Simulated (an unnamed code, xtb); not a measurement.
One start relaxed at several levels (xtb for GFN2-xTB, else the unnamed code in def2-TZVP; the unnamed code runs unrestricted): CH3Cl2Si (intended: SMILES C[Si](Cl)Cl), reference geometry (rough xTB geometry).

```xyz
7

C      0.2261    -0.7094     0.4974
Si    -0.4206     0.3554    -0.9461
Cl     1.0706     1.5639    -1.6396
Cl    -1.9477     1.5389    -0.2983
H      0.2652    -0.1147     1.4084
H      1.2248    -1.0737     0.2861
H     -0.4184    -1.5601     0.6922
```
Charge 0, spin multiplicity 2.

Bonds are judged by distance (1.2 times the sum of covalent radii, 1.32 for bridging hydrogen, 1.5 where pieces are held stiffly; atoms across a flat four-ring of two O, N, S or halogen bridges, and doubly bridged s-block atoms, are not joined).

The multiplicity alone is fixed; the levels may sit in different spatial states.

```csv
level,first stationary point,lowering from it (kcal/mol),final structure,point group,Cl–Si bonds (Å),C–Si bonds (Å),C–H bonds (Å),lowest mode (cm⁻¹),"rough cost (core-s, shared machine)"
GFN2-xTB,minimum,0.0,same bonds,Cs,2.040,1.904,1.085 to 1.089,110,-
PBE,minimum,0.0,same bonds,Cs,2.078,1.880,1.098 to 1.101,148,200
B3LYP (VWN5),minimum,0.0,same bonds,Cs,2.076,1.876,1.091 to 1.093,152,400
```

GFN2-xTB: This xTB method has no spin polarisation; the multiplicity only sets the occupations.
PBE, B3LYP (VWN5): At the end point <S²> = 0.75.
